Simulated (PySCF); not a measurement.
ClK, charge +1, doublet, geometry from GFN2-xTB (such geometries of metal compounds can be far from the true shape) (a state made from the parent by changing its charge; the spin is typed, not shown lowest).

Input for PySCF:
```python
from pyscf import gto, scf, dft

mol = gto.M(
    atom='''
K    -0.000000   -0.000000   -1.529491
Cl    0.000000    0.000000    1.709431
''',
    basis='6-31g*',
    charge=1,
    spin=1,
    verbose=4,
)

mf = dft.UKS(mol)
mf.xc = 'blyp'
mf.kernel()
```

Task: What does this run give for the <S^2>, total energy, number of basis functions, nuclear repulsion energy, HOMO energy?

Result: 
```
Quantity                             Value
-------------------------  ---------------
<S^2>                                0.751
total energy               -1059.827322 Ha
number of basis functions               40
nuclear repulsion energy        52.7720 Eh
HOMO energy                      -12.27 eV
```

These values belong to the state on which the SCF converged, which isn't shown to be the lowest.
